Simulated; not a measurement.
Reactions of `CB(O)[SiH3]`.

Calculated with an electronic-structure code (gas phase, PBE0-D4/def2-TZVP geometries, no zero-point term in ΔE). CCSD(T)/CBS adds triple-zeta CCSD(T) − MP2 to the extrapolated MP2 energy (def2 sets, frozen cores). This one scheme is used for every species. Functionals use def2-TZVPP. B3LYP here is the variant with VWN-RPA as its local correlation; programs differ in this. Elements past krypton have def2 core potentials. For Br, Mg, Se, Sn outer-core shells are correlated without core-valence functions, which leaves a few kJ/mol of doubt a bond. Scalar relativity is left out up to krypton. One conformer a species, not always the lowest.

| reaction | B3LYP-D4 (kJ/mol) | PBE-D4 (kJ/mol) | HF/CBS(def2) (kJ/mol) | CCSD(T)/CBS(def2) (kJ/mol) |
| --- | --- | --- | --- | --- |
| `CB(O)[SiH3]` + H₂Se → `CB(O)[SeH]` + SiH₄ | -86 | -80 | -93 | -90 |
| `CB(O)[SiH3]` + `[CH3][Mg][OH]` → `[CH3][Mg][O][SiH3]` + `CBO` | -145 | -122 | -180 | -149 |
| `CB(O)[SiH3]` + `FCBr` → `FC([SiH3])Br` + `CBO` | -4 | 4 | -8 | -7 |
| `CB(O)[SiH3]` + `OCF` → `CB(O)OCF` + SiH₄ | -153 | -135 | -173 | -152 |
| `CB(O)[SiH3]` + H–F → `CB(O)F` + SiH₄ | -182 | -164 | -214 | -174 |
| `CB(O)[SiH3]` + `CO[SiH](O)F` → `CO[SiH](F)O[SiH3]` + `CBO` | -129 | -101 | -161 | -128 |
| `CB(O)[SiH3]` + `N=C1C[SiH2]1` → `[SiH3]/N=C1\C[SiH2]1` + `CBO` | -60 | -44 | -73 | -58 |
| `CB(O)[SiH3]` + `CC[SiH2]O` → `CC[SiH2]O[SiH3]` + `CBO` | -131 | -104 | -162 | -130 |
| `CB(O)[SiH3]` + `F[CH]([SiH3])[SnH3]` → `CB(O)[SiH2][SiH3]` + `F[CH2][SnH3]` | -20 | -30 | -17 | -19 |

Largest T1 diagnostic: 0.014, for `[SiH3]/N=C1\C[SiH2]1`.

Wall times of runs on species here (2 to 15 atoms): PBE-D4/def2-TZVPP single point (22 runs), 0.2 to 4 s each on 2 to 4 threads, plus one NVIDIA H100 GPU for 2 of the runs; PBE0-D4/def2-TZVP vibrational analysis (17 runs), 1.2 s to 6.5 min each on 2 to 4 threads. They ran on various AMD EPYC, Arm Neoverse and Intel Xeon processors (where recorded). Some hosts and some GPUs were shared, so the times are rough. The program was a development build.
